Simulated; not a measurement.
Reactions of `C=[N][GeH2][NH2]`.

Isolated molecules relaxed with PBE0-D4/def2-TZVP; ΔE leaves out vibrations. CBS: MP2 limit from def2 TZ/QZ plus the TZ coupled-cluster correction, frozen cores. This one scheme is used for every species. DFT in def2-TZVPP. For Ge outer-core shells are correlated without core-valence functions, which leaves a few kJ/mol of doubt a bond. Scalar relativity is left out up to krypton. One conformer a species, not always the lowest.

```json
{"reaction": "`C=[N][GeH2][NH2]` → `N=[C](N)[GeH3]`", "PBE-D4 (kJ/mol)": "13", "HF/CBS(def2) (kJ/mol)": "49", "CCSD(T)/CBS(def2) (kJ/mol)": "38"}
{"reaction": "`C=[N][GeH2][NH2]` + `N[Si](O)(O)C=O` → `[NH2][GeH2][Si](N)(O)O` + `C=NC=O`", "PBE-D4 (kJ/mol)": "-31", "HF/CBS(def2) (kJ/mol)": "3", "CCSD(T)/CBS(def2) (kJ/mol)": "-6"}
{"reaction": "`C=[N][GeH2][NH2]` + `F[SiH]1CO1` → `C=[N][GeH3]` + `N[Si]1(F)CO1`", "PBE-D4 (kJ/mol)": "-62", "HF/CBS(def2) (kJ/mol)": "-71", "CCSD(T)/CBS(def2) (kJ/mol)": "-64"}
{"reaction": "`C=[N][GeH2][NH2]` + H–F → `[NH2][GeH2][F]` + `C=N`", "PBE-D4 (kJ/mol)": "-68", "HF/CBS(def2) (kJ/mol)": "-90", "CCSD(T)/CBS(def2) (kJ/mol)": "-65"}
{"reaction": "`C=[N][GeH2][NH2]` + `FCS` → `[NH2][GeH2][S]CF` + `C=N`", "PBE-D4 (kJ/mol)": "-54", "HF/CBS(def2) (kJ/mol)": "-39", "CCSD(T)/CBS(def2) (kJ/mol)": "-49"}
{"reaction": "`C=[N][GeH2][NH2]` → `[NH2][GeH]` + `C=N`", "PBE-D4 (kJ/mol)": "79", "HF/CBS(def2) (kJ/mol)": "82", "CCSD(T)/CBS(def2) (kJ/mol)": "90"}
{"reaction": "`C=[N][GeH2][NH2]` + H₂ → `[NH2][GeH3]` + `C=N`", "PBE-D4 (kJ/mol)": "-7", "HF/CBS(def2) (kJ/mol)": "-26", "CCSD(T)/CBS(def2) (kJ/mol)": "-6"}
{"reaction": "`C=[N][GeH2][NH2]` + CH₄ → `C=[N][GeH2][CH3]` + NH₃", "PBE-D4 (kJ/mol)": "20", "HF/CBS(def2) (kJ/mol)": "31", "CCSD(T)/CBS(def2) (kJ/mol)": "21"}
{"reaction": "`C=[N][GeH2][NH2]` + `N[SiH2][S][GeH2][NH2]` → `[NH2][GeH2][S][GeH2][NH2]` + `C=N[SiH2]N`", "PBE-D4 (kJ/mol)": "-27", "HF/CBS(def2) (kJ/mol)": "-34", "CCSD(T)/CBS(def2) (kJ/mol)": "-28"}
{"reaction": "`C=[N][GeH2][NH2]` + `[SiH3]OC[SiH2]Cl` → `[NH2][GeH2][SiH2]Cl` + `C=NCO[SiH3]`", "PBE-D4 (kJ/mol)": "2", "HF/CBS(def2) (kJ/mol)": "27", "CCSD(T)/CBS(def2) (kJ/mol)": "20"}
```

Largest T1 diagnostic: 0.016, for `C=NC=O`.

Wall times of runs on species here (2 to 14 atoms): PBE-D4/def2-TZVPP single point (25 runs), 0.1 to 4.6 s each on 2 to 4 threads, plus one NVIDIA H100 GPU for 3 of the runs; PBE0-D4/def2-TZVPP single point (25 runs), 0.05 to 7.5 s each on 2 to 4 threads, plus one NVIDIA H100 GPU for 3 of the runs; PBE0-D4/def2-TZVP relaxation (25 runs), 0.15 s to 2.7 min each on 2 to 4 threads, plus one NVIDIA H100 GPU for 4 of the runs; PBE0-D4/def2-TZVP vibrational analysis (15 runs), 0.15 s to 3.9 min each on 2 to 4 threads. They ran on various AMD EPYC, Arm Neoverse and Intel Xeon processors (where recorded). Some hosts and some GPUs were shared with other jobs. The program was a development build.
